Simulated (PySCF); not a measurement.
Species: C12H24KO6 (charge +1) is a potassium ion held in a crown ether, with the pieces (SMILES) C1COCCOCCOCCOCCOCCO1 and [K+]; total charge 1, multiplicity 1, gas phase. Level: B3LYP-D3(BJ)/def2-SVP // PBE0-D3(BJ)/def2-SVP (PySCF). B3LYP has the VWN-RPA correlation part, as in Gaussian. The geometry has D3d symmetry (within 0.05 Å) and had no frequency check at the DFT level, so a distortion to lower symmetry isn't ruled out. 1 Ha = 27.2114 eV.

| state (all at the geometry of the parent) | total energy (Ha) |
|---|---|
| parent, N electrons | -1522.18945 |
| N − 1 electrons | -1521.75481 |
| N + 1 electrons | -1522.26617 |

The lowest singlet excitation (Tamm–Dancoff, same level and geometry) is 6.80 eV; the HOMO lies at -10.41 eV against the vacuum level. Excitations are Tamm–Dancoff values on a coarser integration grid. The basis has no diffuse functions, so Rydberg states are missing or too high.

### Question
Work out the vertical ionisation energy, the vertical electron affinity and the fundamental gap. How much is the lowest singlet exciton bound, and how far is −ε(HOMO) from the ionisation energy?

### Answer
IE = E(N − 1) − E(N) = 0.43464 Ha = 11.83 eV. EA = E(N) − E(N + 1) = 0.07672 Ha = 2.09 eV. Both are measured against an electron at rest far away. Fundamental gap IE − EA = 9.74 eV. Exciton binding = fundamental gap − S1 = 9.74 − 6.80 = 2.94 eV for the lone molecule; screening in a film lowers it. IE − (−ε(HOMO)) = 11.83 − 10.41 = 1.42 eV, which is zero for the exact functional.
